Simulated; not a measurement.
The same bond dissociation along the group B, Al, Ga.

Gas-phase electronic energies from the program, PBE0-D4/def2-TZVP geometries. CCSD(T)/CBS adds triple-zeta CCSD(T) − MP2 to the extrapolated MP2 energy (def2 sets, frozen cores). This one scheme is used for every species. DFT in def2-TZVPP. B3LYP here is the variant with VWN-RPA as its local correlation; programs differ in this. No spin–orbit coupling; open shells (•) take unrestricted orbitals. For Ga outer-core shells are correlated without core-valence functions, which leaves a few kJ/mol of doubt a bond. Scalar relativity is left out up to krypton. Each species was taken in one conformer, which may not be the lowest.

```json
{"reaction": "`COB(O)OC` → `CO[B]O`• + `C[O]`•", "ωB97M-V (kJ/mol)": "590", "B3LYP-D4 (kJ/mol)": "560", "CCSD(T)/CBS(def2) (kJ/mol)": "596"}
{"reaction": "`C[O][Al]([OH])[O]C` → `C[O][Al][OH]`• + `C[O]`•", "ωB97M-V (kJ/mol)": "491", "B3LYP-D4 (kJ/mol)": "465", "CCSD(T)/CBS(def2) (kJ/mol)": "500"}
{"reaction": "`C[O][Ga]([OH])[O]C` → `C[O][Ga][OH]`• + `C[O]`•", "ωB97M-V (kJ/mol)": "382", "B3LYP-D4 (kJ/mol)": "361", "CCSD(T)/CBS(def2) (kJ/mol)": "413"}
```

Largest T1 diagnostic: 0.019, for `C[O]`•.

Wall times of runs on species here: PBE0-D4/def2-TZVP vibrational analysis (4 runs), 23 s to 3.8 min each. They ran on 2 to 4 threads of Arm Neoverse V2 or Intel Xeon 6975P-C (where recorded). Some shared hosts; development build.
